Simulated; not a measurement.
All-electron atom: Ba3+ in [Kr] 4d10 5s2 5p5.

Calculated with a radial shooting solver on a logarithmic mesh with Libxc functionals: Dirac Kohn-Sham, LDA (Slater exchange, Perdew-Wang correlation), spin-unpolarised, spherical densities, point nucleus; open shells are shared between the two j in proportion to 2j + 1.

Energy parts (Ry):
total: -16262.2823
kinetic: 17357.1453
electron-nucleus: -39463.7012
Hartree: 6226.5002
exchange-correlation: -382.2265

Orbitals (lengths in bohr, moments of r in powers of bohr; r(max) is where P^2 peaks):
[
 {"orbital": "1s1/2", "occ.": "2", "eigenvalue (Ry)": "-2735.379", "r(max)": "0.01644", "<r>": "0.02560", "<r^4>": "2.080e-06", "<r^2>": "0.0008897"},
 {"orbital": "2s1/2", "occ.": "2", "eigenvalue (Ry)": "-433.8817", "r(max)": "0.09311", "<r>": "0.1094", "<r^4>": "0.0003467", "<r^2>": "0.01417"},
 {"orbital": "2p1/2", "occ.": "2", "eigenvalue (Ry)": "-409.0006", "r(max)": "0.07108", "<r>": "0.09197", "<r^4>": "0.0002191", "<r^2>": "0.01042"},
 {"orbital": "2p3/2", "occ.": "4", "eigenvalue (Ry)": "-380.9791", "r(max)": "0.07616", "<r>": "0.09796", "<r^4>": "0.0002689", "<r^2>": "0.01169"},
 {"orbital": "3s1/2", "occ.": "2", "eigenvalue (Ry)": "-93.06028", "r(max)": "0.2668", "<r>": "0.2920", "<r^4>": "0.01446", "<r^2>": "0.09759"},
 {"orbital": "3p1/2", "occ.": "2", "eigenvalue (Ry)": "-82.59824", "r(max)": "0.2533", "<r>": "0.2818", "<r^4>": "0.01357", "<r^2>": "0.09230"},
 {"orbital": "3p3/2", "occ.": "4", "eigenvalue (Ry)": "-77.18432", "r(max)": "0.2644", "<r>": "0.2938", "<r^4>": "0.01586", "<r^2>": "0.1001"},
 {"orbital": "3d3/2", "occ.": "4", "eigenvalue (Ry)": "-58.76214", "r(max)": "0.2131", "<r>": "0.2645", "<r^4>": "0.01241", "<r^2>": "0.08271"},
 {"orbital": "3d5/2", "occ.": "6", "eigenvalue (Ry)": "-57.60670", "r(max)": "0.2163", "<r>": "0.2683", "<r^4>": "0.01303", "<r^2>": "0.08493"},
 {"orbital": "4s1/2", "occ.": "2", "eigenvalue (Ry)": "-19.75518", "r(max)": "0.6252", "<r>": "0.6740", "<r^4>": "0.3844", "<r^2>": "0.5130"},
 {"orbital": "4p1/2", "occ.": "2", "eigenvalue (Ry)": "-15.95033", "r(max)": "0.6370", "<r>": "0.6967", "<r^4>": "0.4591", "<r^2>": "0.5525"},
 {"orbital": "4p3/2", "occ.": "4", "eigenvalue (Ry)": "-14.81128", "r(max)": "0.6614", "<r>": "0.7242", "<r^4>": "0.5356", "<r^2>": "0.5969"},
 {"orbital": "4d3/2", "occ.": "4", "eigenvalue (Ry)": "-8.58479", "r(max)": "0.6904", "<r>": "0.7937", "<r^4>": "0.8797", "<r^2>": "0.7319"},
 {"orbital": "4d5/2", "occ.": "6", "eigenvalue (Ry)": "-8.39097", "r(max)": "0.6987", "<r>": "0.8037", "<r^4>": "0.9245", "<r^2>": "0.7503"},
 {"orbital": "4f5/2", "occ.": "0", "eigenvalue (Ry)": "-1.68512", "r(max)": "0.8099", "<r>": "1.278", "<r^4>": "11.27", "<r^2>": "2.128"},
 {"orbital": "4f7/2", "occ.": "0", "eigenvalue (Ry)": "-1.66973", "r(max)": "0.8158", "<r>": "1.289", "<r^4>": "11.66", "<r^2>": "2.166"},
 {"orbital": "5s1/2", "occ.": "2", "eigenvalue (Ry)": "-4.26596", "r(max)": "1.455", "<r>": "1.600", "<r^4>": "11.94", "<r^2>": "2.869"},
 {"orbital": "5p1/2", "occ.": "1.66667", "eigenvalue (Ry)": "-3.23122", "r(max)": "1.593", "<r>": "1.782", "<r^4>": "18.94", "<r^2>": "3.574"},
 {"orbital": "5p3/2", "occ.": "3.33333", "eigenvalue (Ry)": "-3.05817", "r(max)": "1.658", "<r>": "1.852", "<r^4>": "22.04", "<r^2>": "3.861"},
 {"orbital": "5d3/2", "occ.": "0", "eigenvalue (Ry)": "-1.66337", "r(max)": "2.145", "<r>": "2.468", "<r^4>": "73.74", "<r^2>": "6.916"},
 {"orbital": "5d5/2", "occ.": "0", "eigenvalue (Ry)": "-1.64409", "r(max)": "2.170", "<r>": "2.494", "<r^4>": "76.72", "<r^2>": "7.059"},
 {"orbital": "6s1/2", "occ.": "0", "eigenvalue (Ry)": "-1.44570", "r(max)": "3.294", "<r>": "3.494", "<r^4>": "257.1", "<r^2>": "13.58"},
 {"orbital": "6p1/2", "occ.": "0", "eigenvalue (Ry)": "-1.15178", "r(max)": "3.743", "<r>": "3.978", "<r^4>": "438.5", "<r^2>": "17.66"},
 {"orbital": "6p3/2", "occ.": "0", "eigenvalue (Ry)": "-1.11210", "r(max)": "3.867", "<r>": "4.100", "<r^4>": "494.1", "<r^2>": "18.77"}
]

The highest occupied level is 5p3/2 at -41.609 eV. Summed over all electrons, <r^2> = 38.23 bohr^2, which gives a Langevin (diamagnetic) susceptibility term of -30.3 x 10^-6 cm^3/mol. For comparison, the ionisation energy in NIST's Atomic Spectra Database is 47.0 eV (semi-empirical). In exact Kohn-Sham theory the highest level is minus the ionisation energy, but local and semilocal functionals leave it too shallow, through self-interaction and a potential that decays too fast; potentials with the right tail come closer.

Beside tabulated values, note that spin-unpolarised runs miss the spin-polarisation part of the exchange energy of open shells.

Run time: the calculation behind this took 0.23 s on one thread of Arm Neoverse N1. The host was shared with other jobs.
